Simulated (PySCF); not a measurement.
CH7ClOSi3, SMILES O[C@H]1[SiH2][Si@@H](Cl)[SiH2]1. Atoms are numbered in the order given.

```xyz
13

O     -1.6950     0.0590     1.2580
C     -1.6757    -0.7603     0.0705
Si    -0.0456    -1.7720     0.2932
Si     1.1266     0.1192    -0.5103
Cl     1.6905     1.5483     0.9118
Si    -1.0631     0.3734    -1.3787
H     -2.2559     0.8395     1.0837
H     -2.6150    -1.3421    -0.0794
H      0.0425    -2.8513    -0.7598
H      0.1425    -2.3659     1.6614
H      2.2838    -0.0625    -1.4533
H     -1.7705     1.7071    -1.3497
H     -1.2033    -0.2440    -2.7488
```
Charge 0, spin multiplicity 1.

Coordinates come from a PBE-D3(BJ)/def2-SVP optimisation. The structure was generated by enumeration; whether it is a known compound was not checked. One conformer was computed; it need not be the lowest.

Two levels are set side by side: PBE/pcSseg-1 (PySCF) and PBE0/pcSseg-1 (PySCF). GIAO shifts against H2O (¹⁷O), HCl (³⁵Cl), TMS (²⁹Si), TMS (¹H), TMS (¹³C) at the same level; non-relativistic, no solvent, atoms listed together averaged. Without spin–orbit terms, shifts of atoms bonded to Cl or Br come out too high at both levels. Differences are taken from unrounded values.

```
quantity                PBE
--------------------  -----
δ(¹⁷O) of O1 (ppm)     56.0
δ(¹³C) of C2 (ppm)     70.8
δ(²⁹Si) of Si4 (ppm)   29.7
δ(³⁵Cl) of Cl5 (ppm)  -57.9
δ(¹H) of H7 (ppm)      0.67
δ(¹H) of H8 (ppm)      5.21
δ(¹H) of H11 (ppm)     6.80
```

Problem. These are the PBE values. What does PBE0 give? (Estimate from the structure and the level; the computed values follow.)

Solution. 
| quantity | PBE0 | PBE minus PBE0 |
|---|---|---|
| δ(¹⁷O) of O1 (ppm) | 37.1 | 18.9 |
| δ(¹³C) of C2 (ppm) | 64.9 | 5.9 |
| δ(²⁹Si) of Si4 (ppm) | 26.3 | 3.3 |
| δ(³⁵Cl) of Cl5 (ppm) | -82.8 | 24.9 |
| δ(¹H) of H7 (ppm) | 0.77 | -0.10 |
| δ(¹H) of H8 (ppm) | 4.89 | 0.32 |
| δ(¹H) of H11 (ppm) | 6.54 | 0.26 |

Rough cost on one machine, each run with all the roots and properties that it gave: PBE0 against PBE within a factor of 2.
